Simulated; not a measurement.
Task: Isoelectronic series with 6 electrons, all held in the configuration [He] 2s2 2p2, which need not be the ground one along the series. All-electron calculation, scalar-relativistic Kohn-Sham, LDA (Slater exchange, Perdew-Wang correlation), spin-polarised, spherical densities, point nucleus; open shells are filled with parallel spins first (spin-orbit coupling, left out, can overturn this in heavy ions). Program: a radial shooting solver on a logarithmic mesh with Libxc functionals. Total energies (hartree) and mean radii <r> (bohr) (* marks an orbital that is empty in some or all of the ions):

| ion | E (hartree) | 3s up* | 2p down* | 2p up | 2s down | 2s up | 1s down |
|---|---|---|---|---|---|---|---|
| Er62+ | -7160.7031 | 0.1947 | 0.07331 | 0.07315 | 0.08347 | 0.08333 | 0.02032 |
| Lu65+ | -7868.9551 | 0.1848 | 0.06978 | 0.06963 | 0.07911 | 0.07898 | 0.01927 |
| W68+ | -8619.1713 | 0.1757 | 0.06654 | 0.06640 | 0.07507 | 0.07496 | 0.01830 |
| Ir71+ | -9413.3065 | 0.1672 | 0.06355 | 0.06342 | 0.07132 | 0.07121 | 0.01739 |
| Hg74+ | -10253.5684 | 0.1594 | 0.06077 | 0.06066 | 0.06782 | 0.06772 | 0.01655 |
| Bi77+ | -11142.4615 | 0.1520 | 0.05820 | 0.05809 | 0.06453 | 0.06445 | 0.01575 |
| Rn80+ | -12082.8440 | 0.1451 | 0.05580 | 0.05570 | 0.06144 | 0.06137 | 0.01500 |

Estimate the row of Ac83+.

Result: E (hartree) -13077.9982; 3s up* 0.1386; 2p down* 0.05355; 2p up 0.05347; 2s down 0.05853; 2s up 0.05846; 1s down 0.01428.

Time and hardware: 8 timed runs behind this needed 0.07 to 0.08 s of wall time each (median 0.07 s), on one thread (processor not recorded).
